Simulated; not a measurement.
Results of a calculation; reference values are marked as such.
Species: Cf LXXXVII. Configuration: [Ne] 3s2 (the NIST ground configuration).

Level of theory: scalar-relativistic Kohn-Sham, LB94 model potential, spin-polarised, spherical densities, finite nucleus; Fermi nuclear charge, rms radius 5.84 fm (estimated from 0.836 A^(1/3) + 0.57 fm) (a radial shooting solver on a logarithmic mesh with Libxc functionals).

Energy parts (hartree):
| part | energy |
|---|---|
| kinetic | 28519.6332 |
| electron-nucleus | -51707.6627 |
| Hartree | 1365.0577 |
(The LB94 potential has no energy functional, so no total or exchange-correlation energy is given.)

Orbitals (lengths in bohr, moments of r in powers of bohr; <r^-3> diverges for s and p1/2; r(max) is where P^2 peaks):
orbital	occ.	eigenvalue (hartree)	r(max)	<r^-3>	<r>
1s	2	-5326.433	0.007202	-	0.01237
2s	2	-1275.145	0.04343	-	0.05139
2p	6	-1095.386	0.03771	64520	0.04856
3s	2	-520.4494	0.1186	-	0.1251

The highest occupied level is 3s at -14162.1 eV. The electron density at the nucleus is 1.148e+07 e/bohr^3 (large components only). For comparison, the ionisation energy in NIST's Atomic Spectra Database is 14080 eV (theoretical). In exact Kohn-Sham theory the highest level is minus the ionisation energy, but local and semilocal functionals leave it too shallow, through self-interaction and a potential that decays too fast; potentials with the right tail come closer.

Beside tabulated values, note that scalar-relativistic runs lack spin-orbit coupling.

The calculation behind this took 0.13 s of wall time on one thread (processor not recorded).
